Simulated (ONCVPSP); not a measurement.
## LDA (Perdew-Zunger) ONCV dataset for uranium, fully relativistic all-electron reference.

| Quantity | Value |
| --- | --- |
| Element | uranium |
| Generator | ONCVPSP 4.0.1 |
| Type | optimised norm-conserving Vanderbilt (ONCV) |
| Functional | LDA (Perdew-Zunger) |
| Relativity | fully relativistic |
| Frozen core | [Xe] 4f14 5d10 |
| Valence charge | 14 |
| Reference configuration | 5f3 6s2 6p6 6d1 (charge +2) |
| Partial waves | 6s: rc 2.40 bohr, ncon 4, nbas 7, qcut 5.5 1/bohr, 1 projector; 6p: rc 2.75 bohr, ncon 4, nbas 7, qcut 5.7 1/bohr, 3 projectors, debl 0.6 Ha; 6d: rc 3.60 bohr, ncon 4, nbas 9, qcut 3.6 1/bohr, 2 projectors, debl 1.4 Ha; 5f: rc 1.65 bohr, ncon 4, nbas 9, qcut 12.2 1/bohr, 3 projectors, debl 3.1 Ha |
| Local potential | polynomial inside 1.35 bohr (lpopt 5, dvloc0 0 Ha) |
| Core correction | Teter function, fcfact 3.25, rcfact 1.6 |

Open shells are filled in proportion to 2j + 1.

In the p channel the program set the typed energies aside and used -1.257, 0.250, 0.850 Ha (j = l + 1/2; the other j can differ).

Q: Estimate the cutoffs (Ha) at which the residual kinetic energy of the hardest occupied pseudo-wave falls to 1 and 0.1 mHa per electron.

A: 48 Ha and 55 Ha.

Q: Does the potential have ghost states?

A: Ghosts flagged at negative energy: s at -157.5 eV; GHOST(+) flagged for p3/2 at 78.9 eV, d5/2 at 84.9 eV, p1/2 at 116.2 eV, d3/2 at 131.2 eV. A true bound ghost makes a file unfit for plane-wave use.

Q: Which valence shell sets the plane-wave cutoff?

A: 5f: 48 Ha for 1 mHa per electron, against 10 Ha for 6s.

Its largest configuration-test error is -8.7 meV (5f3 6s2 6p6 6d0). 3 of 4 tests not solved or not reliable.

Time and hardware: the ONCVPSP run behind this took 10 s (wall time) on one thread (processor not recorded).
